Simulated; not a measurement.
Reaction (redistribution): `[NH2][Al]([OH])[F]` + `[CH3][Mo]([CH3])(=[O])=[O]` → `[CH3][Al]([NH2])[OH]` + `[CH3][Mo](=[O])(=[O])[F]`

Program: an electronic-structure code. Geometries: PBE0-D4/def2-TZVP. ΔE: electronic, gas phase. CBS: MP2 limit from def2 TZ/QZ plus the TZ coupled-cluster correction, frozen cores. DFT in def2-TZVPP. B3LYP here is the variant with VWN-RPA as its local correlation; programs differ in this. Elements past krypton have def2 core potentials. For Mo outer-core shells are correlated without core-valence functions, which leaves a few kJ/mol of doubt a bond. One conformer a species, not always the lowest.

`[NH2][Al]([OH])[F]`:

Cartesian coordinates in Å:
```
N -0.998 0.635 0.297
Al 0.608 -0.071 0.236
O 1.136 -1.169 -0.928
F 1.689 0.364 1.396
H -1.294 1.290 1.001
H -1.745 0.451 -0.351
H 0.605 -1.499 -1.649
```

`[CH3][Mo]([CH3])(=[O])=[O]`:

```xyz
11

C     0.169    1.608   -0.755
Mo    0.493    0.053    0.615
C    -0.637   -1.658    0.172
O     2.116   -0.357    0.583
O     0.069    0.591    2.143
H     0.446    1.258   -1.755
H    -0.892    1.877   -0.736
H     0.760    2.496   -0.518
H    -0.463   -2.464    0.888
H    -0.362   -2.011   -0.828
H    -1.699   -1.392    0.193
```

`[CH3][Al]([NH2])[OH]`:

Z-matrix (Å, degrees):
```
C
Al 1 1.941
H 1 1.094 2 111.0
H 1 1.094 2 110.9 3 -118.4
H 1 1.093 2 112.4 3 120.9
N 2 1.771 1 121.8 3 -125.2
O 2 1.701 1 118.1 3 54.9
H 6 1.007 2 123.8 1 0.2
H 6 1.006 2 126.3 1 -179.7
H 7 0.955 2 124.7 1 179.5
```

`[CH3][Mo](=[O])(=[O])[F]`:

Z-matrix (Å, degrees):
```
C
Mo 1 2.092
H 1 1.094 2 108.6
H 1 1.092 2 110.7 3 120.0
H 1 1.094 2 108.7 3 -119.9
O 2 1.670 1 105.5 3 -177.5
O 2 1.670 1 105.5 3 -63.0
F 2 1.846 1 109.9 3 59.8
```

(1) Is it downhill or uphill in electronic energy at CCSD(T)/CBS, and by how much? (Best estimate.)

(2) What do these levels give: PBE-D4, B3LYP-D4, CAM-B3LYP-D4, PBE-QIDH, PBE0, CAM-B3LYP, CCSD/def2-SVP, SCS-MP2/def2-TZVPP, CCSD(T)/def2-TZVPP, HF/def2-QZVPP, SCS-MP2/def2-QZVPP, CCSD/CBS(def2)? (An estimate is asked.)

Largest T1 diagnostic among the species: 0.025, so the coupled-cluster value is less sure than usual.

Answers

(1) Computed: Uphill: ΔE = +43.0 kJ/mol.

(2) The calculation gave: PBE-D4 21.0, B3LYP-D4 32.3, CAM-B3LYP-D4 30.0, PBE-QIDH 37.3, PBE0 27.7, CAM-B3LYP 28.3, CCSD/def2-SVP 34.6, SCS-MP2/def2-TZVPP 43.4, CCSD(T)/def2-TZVPP 42.4, HF/def2-QZVPP 43.8, SCS-MP2/def2-QZVPP 44.2, CCSD/CBS(def2) 45.4 kJ/mol.

From PBE to PBE0 (25 % exact exchange), in def2-TZVPP and without D4, ΔE moves by +8.5 kJ/mol. Leaving LDA and LC-ωPBE aside and taking each functional with its dispersion term where it has one, the values, not all of them listed here, spread over 18.8 kJ/mol, from PBE-D4 to BHLYP-D4.

Wall times of runs on species here (7 to 11 atoms): PBE-D4/def2-TZVPP single point (4 runs), 1.4 to 2.7 s each; PBE0-D4/def2-TZVPP single point (4 runs), 1.6 to 2.8 s each; CAM-B3LYP-D4/def2-TZVPP single point (4 runs), 2 to 3.5 s each; CCSD(T)/def2-SVP single point (4 runs), 1.4 to 9.5 s each; PBE0-D4/def2-TZVP relaxation (4 runs), 15 to 58 s each; CCSD(T)/def2-TZVPP single point (4 runs), 25 s to 3.5 min each. They ran on 2 to 4 threads of Arm Neoverse V1 or Intel Xeon Platinum 8488C (where recorded). Some hosts were shared with other jobs. The program was a development build.
